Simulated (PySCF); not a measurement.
All values below come from B3LYP-D3(BJ)/def2-TZVP // PBE0-D3(BJ)/def2-SVP in PySCF. Isolated molecules, 0 K electronic values unless said otherwise. One relaxed conformer stands for a flexible species; it need not be the lowest. B3LYP has the VWN-RPA correlation part, as in Gaussian. Delta-SCF ions had no search for a lower state. 

Reference species (SMILES): `[Sn]([CH2]C)([CH2]C)([CH2]C)[CH2]C` (neutral, multiplicity 1).

```
Property                                  Result
--------------------------------------  --------
HOMO                                    -6.82 eV
vertical ionisation energy (Delta-SCF)   8.50 eV
```

Changed species: `C[CH2][Sn]([SiH3])([SiH3])[SiH3]` (C–C–Sn–Si torsion 58°) (1 of 4 SiH3 replaced by C2H5; the reference has 4 of 4 SiH3 replaced by C2H5).

Problem. Give the shifts of the HOMO and vertical ionisation energy (Delta-SCF).

Solution. the HOMO falls by 0.39 eV, to -7.21 eV; the vertical ionisation energy (Delta-SCF) rises by 0.41 eV, to 8.91 eV.
